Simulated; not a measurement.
Consider the formal exchange of groups at the Si–C bond: `CO/C=C/[SiH3]` + `COC(O)[SiH3]` → `OC([SiH3])O[SiH3]` + `C/C=C\OC`.

Program: an electronic-structure code. Geometries: PBE0-D4/def2-TZVP. ΔE: electronic, gas phase. CBS: MP2 limit from def2 TZ/QZ plus the TZ coupled-cluster correction, frozen cores. Double bonds are as drawn, so ΔE can hold a change between cis and trans. DFT in def2-TZVPP. B3LYP here is the variant with VWN-RPA as its local correlation; programs differ in this. Each species was taken in one conformer, which may not be the lowest.

`CO/C=C/[SiH3]`:

```xyz
13

C     2.291   -0.162    0.359
O     1.288   -1.007    0.877
C     0.022   -0.726    0.538
C    -0.429    0.264   -0.239
Si   -2.233    0.456   -0.569
H     3.238   -0.542    0.738
H     2.297   -0.185   -0.736
H     2.148    0.870    0.695
H    -0.647   -1.447    0.999
H     0.275    0.963   -0.681
H    -2.742    1.775   -0.102
H    -2.968   -0.623    0.145
H    -2.540    0.364   -2.024
```

`COC(O)[SiH3]`:

Z-matrix (Å, degrees):
```
C
O 1 1.406
H 1 1.100 2 111.0
H 1 1.090 2 107.4 3 -118.9
H 1 1.096 2 111.8 3 122.1
C 2 1.399 1 114.1 3 -52.5
Si 6 1.906 2 107.0 1 173.7
O 6 1.408 2 113.3 1 -67.8
H 6 1.105 2 108.7 1 54.0
H 7 1.486 6 108.6 2 -175.6
H 7 1.485 6 109.2 2 -56.5
H 7 1.483 6 109.4 2 64.2
H 8 0.961 6 109.8 2 85.9
```

`OC([SiH3])O[SiH3]`:

Cartesian coordinates in Å:
```
O 0.076 1.593 0.031
C 0.446 0.265 0.304
Si 0.129 -0.223 2.123
O -0.254 -0.650 -0.507
Si -0.284 -0.502 -2.159
H -0.833 1.727 0.322
H 1.516 0.229 0.062
H 0.398 -1.665 2.343
H -1.301 0.082 2.406
H 0.992 0.596 3.013
H -0.704 -1.829 -2.668
H 1.073 -0.151 -2.658
H -1.255 0.526 -2.612
```

`C/C=C\OC`:

Z-matrix (Å, degrees):
```
C
C 1 1.490
H 1 1.094 2 111.1
H 1 1.095 2 111.2 3 -118.8
H 1 1.090 2 111.2 3 120.7
C 2 1.328 1 125.2 3 -123.6
H 2 1.084 1 118.5 3 57.0
O 6 1.355 2 122.8 1 -1.1
H 6 1.088 2 121.7 1 180.0
C 8 1.407 6 114.8 2 169.9
H 10 1.096 8 111.4 6 -64.4
H 10 1.089 8 107.0 6 176.5
H 10 1.096 8 111.3 6 57.5
```

```
  level  ΔE (kJ/mol)
PBE0-D4       -112.5
  B3LYP       -118.8
```

**Question.** What does CCSD(T)/CBS give? (An estimate is asked.)

**Answer.** The calculation gave: -119.3 kJ/mol. The listed levels differ from it by 6.8, 0.5 kJ/mol.

Largest T1 diagnostic among the species: 0.013.

From PBE to PBE0 (25 % exact exchange), in def2-TZVPP and without D4, ΔE moves by −3.9 kJ/mol. In def2-TZVPP, CCSD(T) changes the Hartree–Fock value by +9.0 kJ/mol (the triples alone add +2.6 kJ/mol) and MP2 changes it by +5.2 kJ/mol.

CCSD(T)/CBS has its own doubt, a few kJ/mol and more with outer-core shells, so smaller differences from it don't rank the levels.

Wall-clock times of runs on species here (13 atoms): PBE0-D4/def2-TZVPP single point (4 runs), 0.9 to 4.6 s each; PBE0-D4/def2-TZVP relaxation (4 runs), 8 to 61 s each; PBE0-D4/def2-TZVP vibrational analysis (3 runs), 59 s to 3 min each; CCSD(T)/def2-TZVPP single point (4 runs), 50 s to 5.6 min each. They ran on 4 threads of various AMD EPYC and Arm Neoverse processors. The hosts were shared with other jobs. The program was a development build.
